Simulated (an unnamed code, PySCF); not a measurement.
Stretching the Si1–I3 bond in FISi (SMILES F[Si]I) (multiplicity 1 held, fragments rigid). Energies count from the point at 2.513 Å.
Geometry at that point (charge 0, multiplicity 1):
```tsv
atom	x (Å)	y (Å)	z (Å)
Si	0.7254	1.0195	1.1889
F	1.1609	2.1637	0.1435
I	-0.3888	-0.6367	-0.3384
```

R- and RO- levels are restricted; in cc, def2 and unpolarised 6-31G sets they are followed outwards from rest. Unrestricted levels (U-) break spin symmetry where that is lower. Active spaces are followed from a long bond inwards. Curves can end on different states.

Correlated levels freeze the cores. Filled d and f shells under p-block atoms count as core. Rows in 3-21G carry no dispersion term and start afresh at each structure; the Pople sets are all-electron and without relativity.

The values were computed with the unnamed code (Gaussian orbitals); PySCF for 3-21G rows. Values without a source in brackets are computed. In def2 rows elements past Kr take small-core potentials, without spin–orbit coupling.

```csv
level,energy at R = 8.043 Å (kcal/mol)
R-HF/3-21G,103.61
R-HF/def2-TZVPP,117.07
R-PBE/def2-TZVPP,80.06
R-r2SCAN/def2-TZVPP,86.45
U-B3LYP/def2-TZVPP,71.41
R-SCS-MP2/def2-TZVPP,92.66
R-CCSD/def2-TZVPP,93.54
"SC-NEVPT2 on CASSCF(6,4)/def2-TZVPP",___
"FIC-MRCISD+Q on CASSCF(6,4)/def2-TZVPP",72.85
```

At this distance restricted CCSD ends too high: that is a failure of the method on a closed-shell reference, not the bond's true energy.

Problem. Some entries are withheld; supply them.

Solution. 
- SC-NEVPT2 on CASSCF(6,4)/def2-TZVPP, energy at R = 8.043 Å (kcal/mol): 76.16

Doubts at one or more of the structures used: a restricted determinant that unrestricted orbitals would lower (R-HF/3-21G, R-HF/def2-TZVPP, R-PBE/def2-TZVPP, R-r2SCAN/def2-TZVPP, R-SCS-MP2/def2-TZVPP, R-CCSD/def2-TZVPP); a spin-contaminated determinant (U-B3LYP/def2-TZVPP); other coupled-cluster roots lie near (R-CCSD/def2-TZVPP); T1 above 0.05 (R-CCSD/def2-TZVPP); active orbitals that take no part (SC-NEVPT2 on CASSCF(6,4)/def2-TZVPP, FIC-MRCISD+Q on CASSCF(6,4)/def2-TZVPP).

The unnamed code is a first-principles code.
